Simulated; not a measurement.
Results of a calculation; reference values are marked as such.
The tungsten ion W2+, configuration [Xe] 4f14 5d4 (the NIST ground configuration).

Code: a radial shooting solver on a logarithmic mesh with Libxc functionals. Model: Dirac Kohn-Sham, PBEsol, spin-unpolarised, spherical densities, point nucleus; open shells fill j = l - 1/2 first.

Energy parts (eV):
total: -439743.57
kinetic: 495523.49
electron-nucleus: -1097571.88
Hartree: 171009.88
exchange-correlation: -8705.07

Orbitals (lengths in bohr, moments of r in powers of bohr; r(max) is where P^2 peaks; r(90%) holds 90 % of the orbital's charge):
| orbital | occ. | eigenvalue (eV) | r(max) | r(90%) | small-component weight |
|---|---|---|---|---|---|
| 1s1/2 | 2 | -69389.89 | 0.01145 | 0.0334 | 7.79e-02 |
| 2s1/2 | 2 | -11981.31 | 0.06588 | 0.120 | 1.76e-02 |
| 2p1/2 | 2 | -11458.06 | 0.04897 | 0.106 | 1.77e-02 |
| 2p3/2 | 4 | -10105.94 | 0.05581 | 0.116 | 1.60e-02 |
| 3s1/2 | 2 | -2770.897 | 0.1856 | 0.295 | 5.81e-03 |
| 3p1/2 | 2 | -2537.980 | 0.1737 | 0.287 | 5.75e-03 |
| 3p3/2 | 4 | -2245.640 | 0.1878 | 0.307 | 5.25e-03 |
| 3d3/2 | 4 | -1853.551 | 0.1470 | 0.280 | 5.14e-03 |
| 3d5/2 | 6 | -1789.965 | 0.1509 | 0.286 | 5.00e-03 |
| 4s1/2 | 2 | -583.5947 | 0.4211 | 0.646 | 1.92e-03 |
| 4p1/2 | 2 | -487.0614 | 0.4208 | 0.662 | 1.83e-03 |
| 4p3/2 | 4 | -419.2184 | 0.4505 | 0.710 | 1.63e-03 |
| 4d3/2 | 4 | -260.7187 | 0.4471 | 0.757 | 1.44e-03 |
| 4d5/2 | 6 | -248.2191 | 0.4565 | 0.774 | 1.39e-03 |
| 4f5/2 | 6 | -49.9012 | 0.4259 | 1.00 | 9.82e-04 |
| 4f7/2 | 8 | -47.6631 | 0.4309 | 1.02 | 9.60e-04 |
| 5s1/2 | 2 | -94.4872 | 0.9636 | 1.54 | 4.26e-04 |
| 5p1/2 | 2 | -65.9351 | 1.034 | 1.72 | 3.50e-04 |
| 5p3/2 | 4 | -56.1117 | 1.119 | 1.87 | 2.98e-04 |
| 5d3/2 | 4 | -20.1018 | 1.456 | 2.87 | 1.42e-04 |
| 5d5/2 | 0 | -19.2729 | 1.500 | 2.96 | 1.33e-04 |

The highest occupied level is 5d3/2 at -20.102 eV. Summed over all electrons, <r^2> = 41.64 bohr^2, which gives a Langevin (diamagnetic) susceptibility term of -33 x 10^-6 cm^3/mol. The density falls to 0.001 e/bohr^3 at r = 3.71 bohr.

Cost: the calculation behind this took 0.26 s on one thread (processor not recorded).
